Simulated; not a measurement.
`FBN[CH2][SnH3]` + `C[SeH]` → `C[Se]BF` + `N[CH2][SnH3]`  (ligand exchange at a B–N bond)

Isolated molecules relaxed with PBE0-D4/def2-TZVP; ΔE leaves out vibrations. CBS: MP2 limit from def2 TZ/QZ plus the TZ coupled-cluster correction, frozen cores. DFT in def2-TZVPP. HSE06 is defined as in plane-wave codes. Elements past krypton have def2 core potentials. For Se, Sn outer-core shells are correlated without core-valence functions, which leaves a few kJ/mol of doubt a bond. Scalar relativity is left out up to krypton. Each species was taken in one conformer, which may not be the lowest.

`FBN[CH2][SnH3]`:

```xyz
12

F     1.316   -1.990    1.232
B     0.202   -1.381    1.659
N    -0.569   -0.656    0.756
C    -0.290   -0.458   -0.649
Sn    0.265    1.590   -1.104
H    -0.110   -1.472    2.810
H    -1.392   -0.193    1.103
H    -1.150   -0.738   -1.264
H     0.540   -1.102   -0.938
H     0.401    1.835   -2.790
H    -0.957    2.612   -0.478
H     1.745    1.954   -0.336
```

`C[SeH]`:

```xyz
6

C     0.057    0.255    0.480
Se    0.683   -0.708   -1.095
H    -0.399    1.200    0.194
H     0.942    0.450    1.083
H    -0.639   -0.356    1.049
H    -0.643   -0.840   -1.711
```

`C[Se]BF`:

```xyz
8

C     0.568    1.127    0.373
Se    1.052   -0.533   -0.530
B    -0.662   -1.400   -0.475
F    -0.792   -2.605   -1.003
H    -0.484    1.087    0.650
H     1.184    1.233    1.263
H     0.745    1.959   -0.305
H    -1.610   -0.868    0.028
```

`N[CH2][SnH3]`:

Z-matrix (Å, degrees):
```
C
Sn 1 2.157
N 1 1.455 2 109.3
H 1 1.099 2 109.2 3 127.2
H 1 1.093 2 106.3 3 -117.6
H 2 1.706 1 110.5 3 70.9
H 2 1.712 1 108.1 3 -48.5
H 2 1.712 1 110.9 3 -167.7
H 3 1.013 1 111.2 2 -175.6
H 3 1.012 1 111.2 2 65.2
```

Question: Is it downhill or uphill in electronic energy at CCSD(T)/CBS, and by how much? (Estimate.)

Answer: the program gave: Uphill: ΔE = +0.69 eV.

Question: What do these levels give: PBE-D4, r2SCAN-D4, r2SCANh-D4, CAM-B3LYP-D4, ωB97M-V, BLYP, r2SCANh, HSE06, MP2/def2-SVP, CCSD/def2-SVP, SCS-MP2/def2-QZVPP, HF/CBS(def2)? (An estimate is asked.)

Answer: the program gave: PBE-D4 0.66, r2SCAN-D4 0.70, r2SCANh-D4 0.71, CAM-B3LYP-D4 0.82, ωB97M-V 0.74, BLYP 0.74, r2SCANh 0.70, HSE06 0.69, MP2/def2-SVP 0.85, CCSD/def2-SVP 0.88, SCS-MP2/def2-QZVPP 0.71, HF/CBS(def2) 0.82 eV.

Largest T1 diagnostic among the species: 0.013.

At CCSD(T), def2-SVP lies +0.17 eV from the extrapolated value and def2-TZVPP +0.02 eV. From BLYP to BHLYP (50 % exact exchange), in def2-TZVPP and without D4, ΔE moves by +0.06 eV.

Wall times of runs on species here (6 to 12 atoms): PBE-D4/def2-TZVPP single point (4 runs), 1.6 to 5.5 s each; CAM-B3LYP-D4/def2-TZVPP single point (4 runs), 1.8 to 4.3 s each; r2SCAN-D4/def2-TZVPP single point (4 runs), 3.5 to 11 s each; B97M-V/def2-TZVPP single point (4 runs), 6 to 13 s each; PBE0-D4/def2-TZVP relaxation (4 runs), 9.5 to 98 s each; PBE0-D4/def2-TZVP vibrational analysis (4 runs), 43 s to 3.5 min each. They ran on 2 to 4 threads of Arm Neoverse N1 or Arm Neoverse V2 (where recorded). Some hosts were shared, so the times are rough. The program was a development build.
